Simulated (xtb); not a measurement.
Al2Cl4F2, singlet, geometry from GFN2-xTB (such geometries of metal compounds can be far from the true shape); GFN1-xTB with ALPB(thf) in xtb 6.7.1.

The xtb input:
```
$ xtb mol.xyz --gfn 1 --alpb thf --json

# file mol.xyz
8

Al     1.46419259    -0.01042958     0.00597718
Al    -1.46419259     0.01042958    -0.00597718
F      0.00824385     1.15836067     0.00177834
Cl     2.17412559    -0.01837223     1.88856022
Cl     2.18951229    -0.01271037    -1.87074682
F     -0.00824385    -1.15836067    -0.00177834
Cl    -2.18951229     0.01271037     1.87074682
Cl    -2.17412559     0.01837223    -1.88856022
```

**Question.** What does xtb print? Leave out banner, timings and long lists.

**Answer.** 
```
   ID    Z sym.   atoms
    1   13 Al     1, 2
    2    9 F      3, 6
    3   17 Cl     4, 5, 7, 8

           -------------------------------------------------
          |                Calculation Setup                |
           -------------------------------------------------

           -------------------------------------------------
          |                 G F N 1 - x T B                 |
           -------------------------------------------------

      * Solvation model:               ALPB
        Solvent                        thf
        Parameter file                 internal GFN1-xTB/ALPB
        Dielectric constant                7.6000E+00
        Reference state                gsolv [1 M gas/solution]
        Free energy shift                  6.2343E-03 Eh       3.9121E+00 kcal/mol
        Temperature                        2.9815E+02 K
        Density                            8.8300E-01 kg/L
        Solvent mass                       7.2106E+01 g/mol
        Interaction kernel             P16
        Born radius scaling (c1)           1.7918E+00
        Born radii integrator          GBOBC
        Born offset                        0.0000E+00 a0       0.0000E+00 AA
        H-bond correction              true
        Ion screening                  false
        Surface tension                    1.0000E-05 Eh       1.5569E+01 dyn/cm
        Grid points                               230 per atom

          ...................................................
          :                      SETUP                      :
          :.................................................:
          :  # basis functions                  68          :
          :  # atomic orbitals                  62          :
          :  # shells                           22          :
          :  # electrons                        48          :
          :  # halogen bonds                     0          :
          :  max. iterations                   250          :
          :  Hamiltonian                  GFN1-xTB          :
          :  restarted?                      false          :
          :  GBSA solvation                   true          :
          :  PC potential                    false          :
          :  electronic temp.          300.0000000     K    :
          :  accuracy                    1.0000000          :
          :  -> integral cutoff          0.2500000E+02      :
          :  -> integral neglect         0.1000000E-07      :
          :  -> SCF convergence          0.1000000E-05 Eh   :
          :  -> wf. convergence          0.2000000E-04 e    :
          :  Broyden damping             0.4000000          :
          :  net charge                          0          :
          :  unpaired electrons                  0          :
          ...................................................

 iter      E             dE          RMSdq      gap      omega  full diag
   1    -30.4199906 -0.304200E+02  0.650E+00    5.35       0.0  T
   2    -30.4377693 -0.177787E-01  0.387E+00    5.50       1.0  T
   3    -30.4378411 -0.718535E-04  0.331E-01    5.54       1.0  T
   4    -30.4386482 -0.807112E-03  0.487E-02    5.51       1.0  T
   5    -30.4386592 -0.109442E-04  0.947E-03    5.51       3.7  T
   6    -30.4386591  0.905850E-07  0.604E-03    5.51       5.9  T
   7    -30.4386593 -0.259029E-06  0.206E-05    5.51    1715.1  T
   8    -30.4386593 -0.287059E-11  0.279E-06    5.51   12657.6  T

   *** convergence criteria satisfied after 8 iterations ***

         :::::::::::::::::::::::::::::::::::::::::::::::::::::
         ::                     SUMMARY                     ::
         :::::::::::::::::::::::::::::::::::::::::::::::::::::
         :: total energy             -30.377230142334 Eh    ::
         :: total w/o Gsasa/hb       -30.365567813562 Eh    ::
         :: gradient norm              0.057225296763 Eh/a0 ::
         :: HOMO-LUMO gap              5.508140939751 eV    ::
         ::.................................................::
         :: SCC energy               -30.438659338020 Eh    ::
         :: -> electrostatic           0.055237678107 Eh    ::
         :: -> Gsolv                  -0.012059415442 Eh    ::
         ::    -> Gelec               -0.000397086670 Eh    ::
         ::    -> Gsasa               -0.017896616190 Eh    ::
         ::    -> Ghb                  0.000000000000 Eh    ::
         ::    -> Gshift               0.006234287418 Eh    ::
         :: repulsion energy           0.066591609968 Eh    ::
         :: dispersion energy         -0.005162414282 Eh    ::
         :: halogen bond corr.         0.000000000000 Eh    ::
         :: add. restraining           0.000000000000 Eh    ::
         :: total charge              -0.000000000000 e     ::
         :::::::::::::::::::::::::::::::::::::::::::::::::::::

           -------------------------------------------------
          |                Property Printout                |
           -------------------------------------------------

    * Orbital Energies and Occupations

         #    Occupation            Energy/Eh            Energy/eV
      -------------------------------------------------------------
         1        2.0000           -0.9378985             -25.5215
       ...           ...                  ...                  ...
        12        2.0000           -0.5136715             -13.9777
        13        2.0000           -0.5091442             -13.8545
        14        2.0000           -0.4970194             -13.5246
        15        2.0000           -0.4920110             -13.3883
        16        2.0000           -0.4863326             -13.2338
        17        2.0000           -0.4853195             -13.2062
        18        2.0000           -0.4848212             -13.1927
        19        2.0000           -0.4817304             -13.1086
        20        2.0000           -0.4813650             -13.0986
        21        2.0000           -0.4801860             -13.0665
        22        2.0000           -0.4786953             -13.0260
        23        2.0000           -0.4760327             -12.9535
        24        2.0000           -0.4733045             -12.8793 (HOMO)
        25                         -0.2708840              -7.3711 (LUMO)
        26                         -0.2429874              -6.6120
        27                         -0.0762663              -2.0753
        28                         -0.0750088              -2.0411
        29                         -0.0642911              -1.7494
        30                         -0.0606091              -1.6493
        31                         -0.0576142              -1.5678
        32                         -0.0572772              -1.5586
        33                         -0.0568080              -1.5458
        34                         -0.0559083              -1.5213
        35                         -0.0557675              -1.5175
       ...                                ...                  ...
        62                          1.3255111              36.0690
      -------------------------------------------------------------
                  HL-Gap            0.2024205 Eh            5.5081 eV
             Fermi-level           -0.3720943 Eh          -10.1252 eV

  Mulliken/CM5 charges         n(s)   n(p)   n(d)
     1Al    0.54535  0.42750   0.800  1.001  0.654
     2Al    0.54535  0.42750   0.800  1.001  0.654
     3F    -0.35214 -0.33579   1.763  5.589  0.000
     4Cl   -0.09660 -0.04586   1.862  5.242 -0.007
     5Cl   -0.09660 -0.04586   1.862  5.242 -0.007
     6F    -0.35214 -0.33579   1.763  5.589  0.000
     7Cl   -0.09660 -0.04586   1.862  5.242 -0.007
     8Cl   -0.09660 -0.04586   1.862  5.242 -0.007

Wiberg/Mayer (AO) data.
largest (>0.10) Wiberg bond orders for each atom

 ---------------------------------------------------------------------------
     #   Z sym  total        # sym  WBO       # sym  WBO       # sym  WBO
 ---------------------------------------------------------------------------
     1  13 Al   3.813 --     5 Cl   1.353     4 Cl   1.353     6 F    0.523
                             3 F    0.523
     2  13 Al   3.813 --     7 Cl   1.353     8 Cl   1.353     3 F    0.523
                             6 F    0.523
     3   9 F    1.158 --     2 Al   0.523     1 Al   0.523
     4  17 Cl   1.483 --     1 Al   1.353
     5  17 Cl   1.483 --     1 Al   1.353
     6   9 F    1.158 --     1 Al   0.523     2 Al   0.523
     7  17 Cl   1.483 --     2 Al   1.353
     8  17 Cl   1.483 --     2 Al   1.353
 ---------------------------------------------------------------------------

Topologies differ in total number of bonds
Writing topology from bond orders to xtbtopo.mol

 dipole moment from electron density (au)
     X       Y       Z
  -0.0000  -0.0000  -0.0000  total (Debye):    0.000

           -------------------------------------------------
          | TOTAL ENERGY              -30.377230142334 Eh   |
          | GRADIENT NORM               0.057225296763 Eh/α |
          | HOMO-LUMO GAP               5.508140939751 eV   |
           -------------------------------------------------

normal termination of xtb
```
